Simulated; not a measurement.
Species: the fermium ion Fm+. Configuration: [Rn] 5f12 7s1 (the NIST ground configuration). Calculated with a radial shooting solver on a logarithmic mesh with Libxc functionals: scalar-relativistic Kohn-Sham, PBE, spin-polarised, spherical densities, finite nucleus; open shells are filled with parallel spins first (spin-orbit coupling, left out, can overturn this in heavy ions); Fermi nuclear charge, rms radius 5.89 fm (estimated from 0.836 A^(1/3) + 0.57 fm).

Normalised radial functions P(r) = r R(r), r in bohr:

```
   r/bohr * 5f down, o 6d up (the largest magnitude, 1.01, reaches the edge; | marks zero, & curves that meet)
 0.001785                             &
 0.002458                             &
 0.003358                             &
 0.004625                             &
 0.006369                             &
 0.008771                             &
  0.01198                             &
   0.0165                             &
  0.02273                             *o
   0.0313                             *o
  0.04275                             |*o
  0.05888                             | *o
  0.08108                             |  o*
   0.1117                             | o     *
   0.1525                            o|           *
   0.2101                         o   |             *
   0.2893                          o  |        *
   0.3984                         *   | o
   0.5443           *                 |     o
   0.7496  *                          |   o
    1.032    *                    o   |
    1.422           *     o           |
    1.942             o    *          |
    2.674             o          *    |
    3.683                 o         * |
    5.072                      o     *|
    6.929                          o  *
    9.542                            o*
```

5f down: eigenvalue -11.149 eV, 1 radial node at r = 0.370 bohr, <r> = 1.12 bohr, 90 % of the charge inside 1.82 bohr. 6d up (empty): eigenvalue -6.572 eV, 3 radial nodes at r = 0.138, 0.362, 0.909 bohr, <r> = 3.02 bohr, 90 % of the charge inside 4.81 bohr.

Run time: the run behind this took 0.38 s of wall time on one thread of Arm Neoverse V2. The host was shared with other jobs.
